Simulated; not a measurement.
Input (wB97X/def2-TZVPD):

Input:
```yaml
crystal:
  periodic: [false, false, false]
  atoms:
    - {symbol: Ge, position_ang: [-0.17166498, 0.01610315, 0.25299956]}
    - {symbol: O, position_ang: [-1.13774703, -1.22265243, -0.40045561]}
    - {symbol: F, position_ang: [0.02314146, 1.44216773, -0.86529782]}
    - {symbol: F, position_ang: [1.59855361, -0.41262120, 0.32170436]}
basis:
  gaussian:
    orbitals: def2-TZVPD
hamiltonian:
  xc: {name: wB97X}
```

Output:

```
Functional definition: wB97X
integrals: 0.12 GiB planned
992 factors; their error is unknown
integrals: 0.16 GiB planned
231 factors; integrals over basis functions are off by at most 2.7e-5 eV
mean field: 0.97 GiB planned
mean field evaluation 1: about -63990.6855 eV, gradient 7.6e1 eV
mean field evaluation 2: about -63961.2681 eV, gradient 1.4e2 eV
mean field evaluation 4: about -64000.8308 eV, gradient 1.0e1 eV
mean field evaluation 8: about -64000.9882 eV, gradient 1.6e-1 eV
mean field evaluation 16: about -64001.1459 eV, gradient 1.6e-3 eV
mean field -64001.14588418 eV, -2351.9987297090 hartree, gradient 5.3e-5 eV, S^2 0.000000; 0 other end points of the search recorded, 0 dependent functions left out
reference -64001.14583590 eV, -2351.9987279347 hartree; 29, 29 occupied and 145, 145 virtual orbitals, 992 factors
Total energy: -64001.14583590 eV, -2351.9987279347 hartree
```
